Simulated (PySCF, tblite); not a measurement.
Isomers of C7H13NSi, one GFN2-xTB conformer each. Single-point energies are computed at PBE0/pcSseg-1 (PySCF, gas phase, no added dispersion term), electronic only.

Question: Rank them by PBE0/pcSseg-1 energy, lowest first (kcal/mol).
A. `[CH2:1]=[CH:2][C@@:3]1([N:4]2[CH2:5][CH2:6]2)[CH2:7][CH2:8][SiH2:9]1` with C1–C2–C3–N4 -161°, C2–C3–N4–C5 94°, C3–N4–C5–C6 113°, C2–C3–C7–C8 102°, C3–C7–C8–Si9 12°, C7–C8–Si9–C3 -10°
B. `[H]/[N:1]=[C:2]1\[CH:3]=[CH:4][CH2:5][C@H:6]1[CH2:7][CH2:8][SiH3:9]` with C5–C6–C7–C8 -174°, C6–C7–C8–Si9 -173°

Answer: B (0.0), A (44.9).

As drawn, the lower has a C=N bond and an N–H bond, which the higher lacks; the higher has a three-membered ring and a four-membered ring, which the lower lacks. GFN2-xTB itself gives, in the same order: 0.0, 30.2. Both levels put the same isomer lowest.

Which frontier levels, dipoles and rotational constants go with these structures?

```
                     SMILES  HOMO (eV, PBE0/pcSseg-1)  LUMO (eV)  dipole (D)       A, B, C (MHz)
[H]/N=C1\C=CC[C@H]1CC[SiH3]                     -7.13      -1.01        3.00  2850, 702.2, 616.6
  C=C[C@@]1(N2CC2)CC[SiH2]1                     -6.40       0.12        1.29    1828, 1283, 1006
```

What happens when harmonic zero-point energies from GFN2-xTB frequencies are added?

```csv
SMILES,ZPE (kcal/mol),electronic (kcal/mol),with ZPE (kcal/mol)
[H]/N=C1\C=CC[C@H]1CC[SiH3],111.4,0.0,0.0
C=C[C@@]1(N2CC2)CC[SiH2]1,112.2,44.9,45.6
```

The zero-point energies span 0.8 kcal/mol. The order is unchanged.

Wall times with 22 atoms in the input: PBE0/pcSseg-1 NMR shielding in PySCF (2 runs), 1.7 to 4 min each. They ran on one thread of Arm Neoverse N1 or Intel Xeon at 2.5 GHz. The hosts were shared with other jobs.
